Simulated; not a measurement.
**Nudged elastic band run: ClH$_{5}$SSn**

input.yaml

```yaml
crystal:
  periodic: [false, false, false]
  atoms:
    - { symbol: Sn, position_ang: [-0.165528, 0.490594, -0.224214] }
    - { symbol: H, position_ang: [-0.282439, 0.612642, 1.46541] }
    - { symbol: H, position_ang: [1.414587, 0.236019, -0.788164] }
    - { symbol: H, position_ang: [-0.924323, 1.795873, -1.011663] }
    - { symbol: Cl, position_ang: [-1.429242, -1.42202, -0.847362] }
    - { symbol: S, position_ang: [1.47673, -2.926477, 1.616799] }
    - { symbol: H, position_ang: [0.511507, -3.218829, 0.74243] }
    - { symbol: H, position_ang: [0.648506, -2.881301, 2.662765] }
basis:
  gaussian: { orbitals: def2-SVP }
hamiltonian:
  xc: hf
neb:
  order_check: false
  images: 4
  f_tol: 0.05
  max_iterations: 60
  climbing: false
  final_atoms:
    - { symbol: Sn, position_ang: [-0.30735836, -0.47293784, -0.79572502] }
    - { symbol: H, position_ang: [1.4227761, -0.34345279, 4.00825451] }
    - { symbol: H, position_ang: [1.29093694, 0.08494512, -0.91148547] }
    - { symbol: H, position_ang: [-1.46813628, 0.67955278, -0.35328659] }
    - { symbol: Cl, position_ang: [-0.87382536, -1.24018615, -2.95376201] }
    - { symbol: S, position_ang: [-0.47576873, -2.30351689, 0.7689872] }
    - { symbol: H, position_ang: [0.60924605, -2.9548532, 0.33941397] }
    - { symbol: H, position_ang: [1.05192764, -0.76305003, 3.5136044] }
  initial_path:
    images:
      - { positions_ang: [[-0.165528, 0.490594, -0.224214], [-0.282439, 0.612642, 1.46541], [1.414587, 0.236019, -0.788164], [-0.924323, 1.795873, -1.011663], [-1.429242, -1.42202, -0.847362], [1.47673, -2.926477, 1.616799], [0.511507, -3.218829, 0.74243], [0.648506, -2.881301, 2.662765]] }
      - { positions_ang: [[-0.10285217, 0.295664, -0.13057946], [-0.18733648, 0.35721899, 1.71899046], [1.50530634, 0.15794428, -0.68923275], [-0.89218851, 1.64395263, -0.83270298], [-1.29515577, -1.64201396, -0.84402887], [1.30170249, -2.70863111, 1.31357854], [0.38055142, -3.30190828, 0.64046006], [0.53977069, -2.11572555, 2.439516]] }
      - { positions_ang: [[-0.04017634, 0.10073401, -0.03694492], [-0.09223396, 0.10179598, 1.97257092], [1.59602567, 0.07986956, -0.5903015], [-0.86005402, 1.49203226, -0.65374296], [-1.16106955, -1.86200792, -0.84069574], [1.12667499, -2.49078522, 1.01035808], [0.24959583, -3.38498757, 0.53849012], [0.43103538, -1.3501501, 2.216267]] }
      - { positions_ang: [[-0.06854241, -0.09197236, -0.15124712], [0.24880906, -0.08942298, 2.48113982], [1.57129566, 0.04965478, -0.61496579], [-0.96881668, 1.26876822, -0.52206768], [-1.04998622, -1.82564115, -1.26197574], [0.73617524, -2.3661932, 0.84079572], [0.26914364, -3.33219241, 0.45788691], [0.5117197, -0.92649991, 2.38643488]] }
      - { positions_ang: [[-0.18795038, -0.2824551, -0.47348607], [0.83579258, -0.21643788, 3.24469717], [1.4311163, 0.06729995, -0.76322563], [-1.21847648, 0.9741605, -0.43767714], [-0.96190579, -1.53291365, -2.10786887], [0.13020326, -2.33485505, 0.80489146], [0.43919484, -3.14352281, 0.39865044], [0.78182367, -0.84477497, 2.95001964]] }
      - { positions_ang: [[-0.30735836, -0.47293784, -0.79572502], [1.4227761, -0.34345279, 4.00825451], [1.29093694, 0.08494512, -0.91148547], [-1.46813628, 0.67955278, -0.35328659], [-0.87382536, -1.24018615, -2.95376201], [-0.47576873, -2.30351689, 0.7689872], [0.60924605, -2.9548532, 0.33941397], [1.05192764, -0.76305003, 3.5136044]] }
```

Launched with:

```bash
$ dft run input.yaml --threads 1 --pin off --max-ram 2048MiB --backend cpu --events-out ev --progress --plain --runs-dir out
```

Output, in part (warnings, iteration lines, the closing report on the highest movable image, with atoms numbered from 0):

```
NEB end point (image 0): max|allowed force component| = 1.102e-2 eV/Å (the criterion of neb.relax_end_points is 1.000e-2)
NEB end point (image 5): max|allowed force component| = 6.516e-3 eV/Å (the criterion of neb.relax_end_points is 1.000e-2)
NEB iter   1: max|band force component| = 2.679e1 eV/Å  barrier→ = 5.9647 eV  barrier← = 6.0588 eV  Δτ_max = 0.2000 Å  (189 SCF iters)
NEB iter   2: max|band force component| = 8.735e0 eV/Å  barrier→ = 2.2476 eV  barrier← = 2.3417 eV  Δτ_max = 0.2000 Å  (124 SCF iters)
NEB iter   3: max|band force component| = 4.136e0 eV/Å  barrier→ = 2.4514 eV  barrier← = 2.5455 eV  Δτ_max = 0.2000 Å  (118 SCF iters)
NEB iter   4: max|band force component| = 1.026e0 eV/Å  barrier→ = 2.4100 eV  barrier← = 2.5041 eV  Δτ_max = 0.2000 Å  (119 SCF iters)
NEB iter   5: max|band force component| = 8.342e-1 eV/Å  barrier→ = 2.5196 eV  barrier← = 2.6137 eV  Δτ_max = 0.2000 Å  (107 SCF iters)
NEB iter   6: max|band force component| = 7.317e-1 eV/Å  barrier→ = 2.5603 eV  barrier← = 2.6544 eV  Δτ_max = 0.1997 Å  (109 SCF iters)
NEB iter   7: max|band force component| = 4.613e-1 eV/Å  barrier→ = 2.3169 eV  barrier← = 2.4110 eV  Δτ_max = 0.1986 Å  (107 SCF iters)
NEB iter   8: max|band force component| = 5.095e-1 eV/Å  barrier→ = 1.9130 eV  barrier← = 2.0071 eV  Δτ_max = 0.1969 Å  (103 SCF iters)
NEB iter   9: max|band force component| = 4.346e-1 eV/Å  barrier→ = 1.5969 eV  barrier← = 1.6910 eV  Δτ_max = 0.1977 Å  (100 SCF iters)
NEB iter  10: max|band force component| = 6.255e-1 eV/Å  barrier→ = 1.3813 eV  barrier← = 1.4754 eV  Δτ_max = 0.0996 Å  (101 SCF iters)
NEB iter  11: max|band force component| = 5.714e-1 eV/Å  barrier→ = 1.3077 eV  barrier← = 1.4018 eV  Δτ_max = 0.1000 Å  (102 SCF iters)
NEB iter  12: max|band force component| = 2.483e-1 eV/Å  barrier→ = 1.2311 eV  barrier← = 1.3252 eV  Δτ_max = 0.1946 Å  (102 SCF iters)
NEB iter  13: max|band force component| = 3.941e-1 eV/Å  barrier→ = 1.0589 eV  barrier← = 1.1530 eV  Δτ_max = 0.1001 Å  (103 SCF iters)
NEB iter  14: max|band force component| = 3.605e-1 eV/Å  barrier→ = 0.8998 eV  barrier← = 0.9939 eV  Δτ_max = 0.1001 Å  (104 SCF iters)
NEB iter  15: max|band force component| = 2.972e-1 eV/Å  barrier→ = 0.7782 eV  barrier← = 0.8723 eV  Δτ_max = 0.0999 Å  (103 SCF iters)
NEB iter  16: max|band force component| = 3.069e-1 eV/Å  barrier→ = 0.6463 eV  barrier← = 0.7405 eV  Δτ_max = 0.1000 Å  (102 SCF iters)
NEB iter  17: max|band force component| = 2.314e-1 eV/Å  barrier→ = 0.5214 eV  barrier← = 0.6156 eV  Δτ_max = 0.1959 Å  (102 SCF iters)
NEB iter  18: max|band force component| = 2.132e-1 eV/Å  barrier→ = 0.4523 eV  barrier← = 0.5464 eV  Δτ_max = 0.1938 Å  (106 SCF iters)
NEB iter  19: max|band force component| = 3.045e-1 eV/Å  barrier→ = 0.4633 eV  barrier← = 0.5574 eV  Δτ_max = 0.0999 Å  (101 SCF iters)
NEB iter  20: max|band force component| = 2.814e-1 eV/Å  barrier→ = 0.5391 eV  barrier← = 0.6332 eV  Δτ_max = 0.1005 Å  (101 SCF iters)
NEB iter  21: max|band force component| = 3.236e-1 eV/Å  barrier→ = 0.5920 eV  barrier← = 0.6861 eV  Δτ_max = 0.1000 Å  (102 SCF iters)
NEB iter  22: max|band force component| = 2.783e-1 eV/Å  barrier→ = 0.5978 eV  barrier← = 0.6920 eV  Δτ_max = 0.0989 Å  (97 SCF iters)
NEB iter  23: max|band force component| = 2.269e-1 eV/Å  barrier→ = 0.5790 eV  barrier← = 0.6731 eV  Δτ_max = 0.0499 Å  (103 SCF iters)
NEB iter  24: max|band force component| = 2.519e-1 eV/Å  barrier→ = 0.5847 eV  barrier← = 0.6788 eV  Δτ_max = 0.0501 Å  (103 SCF iters)
NEB iter  25: max|band force component| = 2.554e-1 eV/Å  barrier→ = 0.6203 eV  barrier← = 0.7144 eV  Δτ_max = 0.0501 Å  (102 SCF iters)
NEB iter  26: max|band force component| = 3.106e-1 eV/Å  barrier→ = 0.6728 eV  barrier← = 0.7669 eV  Δτ_max = 0.0501 Å  (103 SCF iters)
NEB iter  27: max|band force component| = 3.694e-1 eV/Å  barrier→ = 0.7365 eV  barrier← = 0.8306 eV  Δτ_max = 0.1000 Å  (103 SCF iters)
NEB iter  28: max|band force component| = 4.463e-1 eV/Å  barrier→ = 0.8644 eV  barrier← = 0.9585 eV  Δτ_max = 0.2000 Å  (103 SCF iters)
NEB iter  29: max|band force component| = 5.927e-1 eV/Å  barrier→ = 0.9672 eV  barrier← = 1.0613 eV  Δτ_max = 0.2000 Å  (102 SCF iters)
NEB iter  30: max|band force component| = 7.472e-1 eV/Å  barrier→ = 0.8652 eV  barrier← = 0.9593 eV  Δτ_max = 0.2000 Å  (108 SCF iters)
NEB iter  31: max|band force component| = 7.676e-1 eV/Å  barrier→ = 0.6157 eV  barrier← = 0.7098 eV  Δτ_max = 0.2000 Å  (102 SCF iters)
NEB iter  32: max|band force component| = 6.410e-1 eV/Å  barrier→ = 0.3517 eV  barrier← = 0.4458 eV  Δτ_max = 0.2000 Å  (100 SCF iters)
NEB iter  33: max|band force component| = 5.187e-1 eV/Å  barrier→ = 0.1550 eV  barrier← = 0.2491 eV  Δτ_max = 0.0705 Å  (100 SCF iters)
NEB iter  34: max|band force component| = 3.381e-1 eV/Å  barrier→ = 0.1399 eV  barrier← = 0.2340 eV  Δτ_max = 0.1570 Å  (103 SCF iters)
NEB iter  35: max|band force component| = 1.524e-1 eV/Å  barrier→ = 0.1492 eV  barrier← = 0.2433 eV  Δτ_max = 0.1014 Å  (101 SCF iters)
NEB iter  36: max|band force component| = 8.795e-2 eV/Å  barrier→ = 0.1481 eV  barrier← = 0.2422 eV  Δτ_max = 0.1298 Å  (102 SCF iters)
NEB iter  37: max|band force component| = 5.596e-2 eV/Å  barrier→ = 0.1249 eV  barrier← = 0.2190 eV  Δτ_max = 0.1966 Å  (102 SCF iters)
NEB iter  38: max|band force component| = 9.190e-2 eV/Å  barrier→ = 0.1243 eV  barrier← = 0.2184 eV  Δτ_max = 0.0917 Å  (101 SCF iters)
NEB iter  39: max|band force component| = 1.174e-1 eV/Å  barrier→ = 0.1302 eV  barrier← = 0.2243 eV  Δτ_max = 0.0462 Å  (104 SCF iters)
NEB iter  40: max|band force component| = 1.082e-1 eV/Å  barrier→ = 0.1162 eV  barrier← = 0.2103 eV  Δτ_max = 0.0460 Å  (114 SCF iters)
NEB iter  41: max|band force component| = 1.137e-1 eV/Å  barrier→ = 0.1134 eV  barrier← = 0.2075 eV  Δτ_max = 0.0230 Å  (114 SCF iters)
NEB iter  42: max|band force component| = 8.829e-2 eV/Å  barrier→ = 0.1118 eV  barrier← = 0.2059 eV  Δτ_max = 0.0230 Å  (113 SCF iters)
NEB iter  43: max|band force component| = 7.961e-2 eV/Å  barrier→ = 0.1170 eV  barrier← = 0.2111 eV  Δτ_max = 0.0229 Å  (113 SCF iters)
NEB iter  44: max|band force component| = 3.091e-2 eV/Å  barrier→ = 0.1142 eV  barrier← = 0.2084 eV  Δτ_max = 0.0000 Å  (235 SCF iters)
Total energy: -29198.72043567 eV, -1073.0331844074 hartree
Atom 0 at    -0.627921    -0.483960    -0.347806 Å, force    -0.084924    -0.155778     0.046463 eV/Å
Atom 1 at     2.040509    -0.847979     1.450656 Å, force     0.243736    -0.153857     0.143176 eV/Å
Atom 2 at    -0.507854     1.122768     0.197453 Å, force     0.018846    -0.154048     0.208912 eV/Å
Atom 3 at    -1.953424    -0.757811    -1.358257 Å, force    -0.080888    -0.011640    -0.135020 eV/Å
Atom 4 at     1.303551    -0.795201    -1.673032 Å, force    -0.035746    -0.037256     0.047402 eV/Å
Atom 5 at    -0.855890    -2.256153     1.313830 Å, force    -0.166273     0.171268    -0.116007 eV/Å
Atom 6 at    -0.190597    -1.736011     2.348030 Å, force    -0.013636     0.102011    -0.144529 eV/Å
Atom 7 at     2.041424    -1.559151     1.685129 Å, force     0.118885     0.239299    -0.050398 eV/Å
Dipole moment:    -0.291179     0.366175     0.327104 e Å
```

The run converged. No image climbed, so the highest image needn't sit at the top of the path. A band with more images between the same ends climbed to 2.62 eV, so this one has probably stepped over the top. The orbitals stay closed-shell, which can raise the energy where a bond breaks towards radicals; this wasn't checked here.

Final band (atoms are numbered from 1 in the order of the input):

```
image  path coordinate (Å)  energy (kcal/mol)  Sn1–H2 (Å)  S6–H8 (Å)  Sn1–S6 (Å)
    0                 0.00                0.0        1.70       1.33        4.21
    1                 3.71                0.8        1.70       1.34        4.84
    2                 7.42                1.4        1.70       1.33        4.24
    3                11.13                2.6        3.24       3.00        2.44
    4                14.84               -1.8        4.59       3.48        2.41
    5                18.55               -2.2        5.11       3.50        2.41
```

The run took 4.7 min on 1 thread of Arm Neoverse V2, with other jobs on the host, peak memory 0.18 GiB.
